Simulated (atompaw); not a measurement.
What one change does to a pseudopotential (americium, PAW (atompaw))

Am, PAW, made with atompaw 4.2.0.5 (PBE, scalar-relativistic). Core [Xe] 4f14 5d10, reference 5f6 6s2 6p6 6d1 7s2 7p0. Waves: 6s (bound): rc 1.90 bohr; 7s (bound): rc 1.85 bohr; 6p (bound): rc 2.30 bohr; 7p (bound, empty): rc 2.75 bohr; 6d (bound): rc 2.75 bohr; 6d channel at 5.05 Ry: rc 2.75 bohr; 5f (bound): rc 2.75 bohr; 5f channel at 0.75 Ry: rc 1.50 bohr. Local part: troulliermartins scheme with l = 4 at -0.5 Ry, radius 1.95 bohr. Core correction: smooth core density matched at 1.75 bohr. Augmentation charge: sinc compensation charge, radius 2.45 bohr; PAW radius 2.75 bohr; waves and projectors: modrrkj vanderbiltortho.

Change: local potential troulliermartins scheme with l = 4 at -0.5 Ry, radius 2.26 bohr.

Cutoffs: the cutoffs (Ry, on a coarse ladder) from which the occupation-weighted sum of valence levels, in a spherical-Bessel basis at the reference potential, stays within 10 and 1 mRy of its value at 400 Ry; they do not see the model core or the augmentation charge, which bear on the density cutoff.

Task: What does the change do?

Result: The potential gets neither clearly harder nor softer (15 Ry and 30 Ry → 15 Ry and 30 Ry); the bound ghost in s disappears; the range in which the d phases agree narrows (upper end at the end of the scan → 3.2). A state that the projectors do not describe sees the local part alone, so a deeper or shallower local part can create or remove a ghost.

| quantity | base | changed |
| --- | --- | --- |
| cutoff, loose | 15 Ry | 15 Ry |
| cutoff, tight | 30 Ry | 30 Ry |
| bound ghosts | s | none |
| s: phases at 2.77 bohr within 0.05 rad from the reference energy up to (Ry; the scan ends near 5) | to the end of the scan | 4.7 |
| p: phases at 2.77 bohr within 0.05 rad from the reference energy up to (Ry; the scan ends near 5) | 1.2 | 1.4 |
| d: phases at 2.77 bohr within 0.05 rad from the reference energy up to (Ry; the scan ends near 5) | to the end of the scan | 3.2 |
| f: phases at 2.77 bohr within 0.05 rad from the reference energy up to (Ry; the scan ends near 5) | -0.4 | -0.4 |
| lowest overlap eigenvalue by channel | s 0.02, p 0.83, d 0.64, f 0.52 | s 0.11, p 0.82, d 0.65, f 0.60 |

 A true bound ghost makes a file unfit for plane-wave use even where its test errors are small: the radial tests pick states by their node count and pass the ghost by. The cutoffs see the waves, projectors and local potential, not the compensation charge or the core.

Cost: of two timed runs behind this, the shorter took 16 s of wall time and the longer 17 s, on one thread (processor not recorded).
